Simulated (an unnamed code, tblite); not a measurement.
Species of one formula, C$_{2}$H$_{4}$CuN (singlet), each relaxed with PBE0-D4/def2-SVP in the unnamed code.

The xTB rows come from tblite. Correlated methods freeze 12 core orbitals.

A: At CCSD(T)/def2-TZVP, B2PLYP/def2-TZVP the test of the restricted singlet for broken spin symmetry was undecided. B: At B2PLYP/def2-TZVP the test of the restricted singlet for broken spin symmetry was undecided.

Other spin states weren't relaxed.

A:

Cartesian coordinates in Å:
```
C 0.2270 0.0063 -0.0018
C 1.6741 0.0142 -0.0228
Cu -2.8070 -0.0232 0.0384
N -0.9282 -0.0014 0.0145
H 2.0387 -0.4482 -0.9516
H 2.0654 -0.5514 0.8353
H 2.0455 1.0478 0.0314
H -4.3155 -0.0442 0.0566
```

B:

| atom | x (Å) | y (Å) | z (Å) |
| --- | --- | --- | --- |
| C1 | 0.1773 | 0.8968 | 0.0647 |
| C2 | -0.3153 | -1.6208 | -0.1147 |
| Cu3 | 0.5296 | 2.7158 | 0.1923 |
| N4 | -0.0515 | -0.2440 | -0.0168 |
| H5 | 0.2034 | -2.0415 | -0.9884 |
| H6 | -1.3963 | -1.7896 | -0.2256 |
| H7 | 0.0354 | -2.1359 | 0.7915 |
| H8 | 0.8173 | 4.2193 | 0.2970 |

Task: Estimate their order by electronic energy at CCSD(T)/def2-TZVP, counted from the lowest.

Result: A (0.00) < B (0.69), in eV.

Task: Do the other levels pick the same lowest one?

Result: Not HF/STO-3G. Energies above each level's lowest (eV):

```tsv
level	A	B
GFN1-xTB	0.00	1.04
GFN2-xTB	0.00	0.43
HF/STO-3G	0.36	0.00
HF/def2-TZVP	0.00	0.79
PBE-D4/def2-SVP	0.00	0.57
PBE-D4/def2-TZVP	0.00	0.65
revPBE-D4/def2-TZVP	0.00	0.64
r2SCAN-D4/def2-TZVP	0.00	0.65
PBE0-D4/def2-SVP	0.00	0.62
PBE0-D4/def2-TZVP	0.00	0.68
r2SCAN0-D4/def2-TZVP	0.00	0.69
B2PLYP/def2-TZVP	0.00	0.68
RPA@PBE/def2-TZVP	0.00	0.60
MP2/def2-TZVP	0.00	0.69
CCSD/def2-TZVP	0.00	0.74
CCSD(T)/def2-TZVP	0.00	0.69
```
Point groups (tolerance 0.1 Å): A C3v, B C3v.

Run times (inputs of 8 atoms) on Arm Neoverse N1. For example: PBE0-D4/def2-SVP single point in the unnamed code (2 runs), 2.8 to 2.9 s each on 2 threads; PBE0-D4/def2-TZVP single point in the unnamed code (2 runs), 5.5 to 6 s each on 2 threads; r2SCAN0-D4/def2-TZVP single point in the unnamed code (2 runs), 9 s each on 2 threads. The hosts were shared with other jobs. The unnamed code was a development build.
